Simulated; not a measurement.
Reactions of `CC=C(C)I`.

Gas-phase electronic energies from the program, PBE0-D4/def2-TZVP geometries. CCSD(T)/CBS is the MP2 limit (def2-TZVPP, def2-QZVPP) plus CCSD(T) − MP2 in def2-TZVPP, frozen cores. This one scheme is used for every species. Double bonds are as drawn, so ΔE can hold a change between cis and trans. Elements past krypton have def2 core potentials. For Br, I outer-core shells are correlated without core-valence functions, which leaves a few kJ/mol of doubt a bond. Scalar relativity is left out up to krypton. One conformer a species, not always the lowest.

Problem. Order these by ΔE at CCSD(T)/CBS, lowest first. (Estimate.)
A. `C/C=C(\C)I` + `CS[SiH]` → `C[Si]SC` + `C/C=C/I`
B. `C/C=C(\C)I` + `C/N=C\N` → `C/N=C/NC` + `C/C=C/I`
C. `C/C=C(\C)I` + `C[SiH](F)Br` → `CC[SiH](F)Br` + `C=C(C)I`

Solution. A (-0.28 eV), C (+0.18 eV), B (+0.31 eV).

Largest T1 diagnostic: 0.016, for `CS[SiH]`.

Wall times of runs on species here: PBE0-D4/def2-TZVP vibrational analysis (6 runs), 34 s to 3.6 min each. They ran on 2 to 4 threads of various AMD EPYC, Arm Neoverse and Intel Xeon processors. Shared hosts; development build.
